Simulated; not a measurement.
The numbers below are computed, except where a source is named.
Fe3+, configuration [Ne] 3s2 3p5.75 3d5 4p0.25 (fractional occupations, a model configuration). Code: a radial shooting solver on a logarithmic mesh with Libxc functionals. Model: scalar-relativistic Kohn-Sham, PBE, spin-polarised, spherical densities, finite nucleus; open shells are filled with parallel spins first; Fermi nuclear charge, rms radius 3.7377 fm.

Unscreened Slater integrals over Kohn-Sham orbitals (cm^-1). They are taken over the spin-up orbitals.

integral    value
F0(4p,4p)   77713
F2(4p,4p)   41467
F0(4p,3d)   98819
F2(4p,3d)   24784
G1(4p,3d)  9816.9
G3(4p,3d)  8773.1
F0(4p,3p)  100270
F2(4p,3p)   21866
G0(4p,3p)  5780.8
G2(4p,3p)  6767.8
F0(4p,3s)  100700
G1(4p,3s)  6710.2
F0(3d,3d)  210080
F2(3d,3d)   98925
F4(3d,3d)   61892
F0(3d,3p)  221670
F2(3d,3p)  106080
G1(3d,3p)  131080
G3(3d,3p)   80003
F0(3d,3s)  226260
G2(3d,3s)  100170
F0(3p,3p)  236260
F2(3p,3p)  118570
F0(3p,3s)  241290
G1(3p,3s)  160150
F0(3s,3s)  246790

Derived for the open shells (J is the average intra-shell exchange parameter used in DFT+U). 3p: J = F2/5 = 23710 cm^-1. 3d: Racah B = F2/49 - 5 F4/441 = 1317 cm^-1, C = 35 F4/441 = 4912 cm^-1, C/B = 3.73, F4/F2 = 0.626, J = (F2 + F4)/14 = 11490 cm^-1. 4p: J = F2/5 = 8293 cm^-1.

Cost: the run behind this took 0.14 s of wall time on one thread (processor not recorded).
